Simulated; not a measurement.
Reactions of `CO[Si]1(Cl)CO1`.

Gas-phase electronic energies from the program, PBE0-D4/def2-TZVP geometries. CCSD(T)/CBS is the MP2 limit (def2-TZVPP, def2-QZVPP) plus CCSD(T) − MP2 in def2-TZVPP, frozen cores. This one scheme is used for every species, atoms too. DFT in def2-TZVPP. Open shells (•) are unrestricted, without spin–orbit coupling. Spin–orbit coupling would lower the free atoms: a little for C, Cl, O, Si. One conformer a species, not always the lowest.

| reaction | ωB97M-V (kcal/mol) |
| --- | --- |
| `CO[Si]1(Cl)CO1` + H–F → `CO[Si]1(F)CO1` + HCl | -10.1 |
| `CO[Si]1(Cl)CO1` + `[NH2][Al]([OH])[SH]` → `C[NH][Al]([OH])[SH]` + `O[Si]1(Cl)CO1` | -2.6 |
| `CO[Si]1(Cl)CO1` + H₂O → `O[Si]1(Cl)CO1` + CH₃OH | 0.2 |
| `CO[Si]1(Cl)CO1` + `[NH2][AlH2]` → `[AlH2][NH][Si]1(Cl)CO1` + CH₃OH | 6.7 |
| `CO[Si]1(Cl)CO1` → `O[SiH2]/C(O)=C\Cl` | 34.2 |
| `CO[Si]1(Cl)CO1` → `O=COC[SiH2]Cl` | 20.4 |
| `CO[Si]1(Cl)CO1` → 2 C• + Cl• + 5 H• + 2 O• + Si• | 1032.6 |
| `CO[Si]1(Cl)CO1` + NH₃ → `N[Si]1(Cl)CO1` + CH₃OH | 8.2 |
| `CO[Si]1(Cl)CO1` → `[CH2]` (triplet) + `O[Si]1(Cl)CO1` | 91.7 |
| `CO[Si]1(Cl)CO1` → `O=CC[SiH](O)Cl` | -18.3 |

**Question.** Give the CCSD(T)/CBS values in the same order. (Best estimate.)

**Answer.** Computed: -9.5, -2.9, 1.1, 6.3, 33.5, 21.9, 1029.6, 8.4, 90.6, -18.4 kcal/mol.

Largest T1 diagnostic: 0.014, for `O=COC[SiH2]Cl`.

Wall-clock times of runs on species here (2 to 11 atoms): PBE0-D4/def2-TZVPP single point (17 runs), 0.15 to 5.5 s each; CCSD(T)/def2-TZVPP single point (17 runs), 0.25 s to 6.2 min each. They ran on 2 to 4 threads of various AMD EPYC and Arm Neoverse processors (where recorded). Some hosts were shared, and the program was a development build.
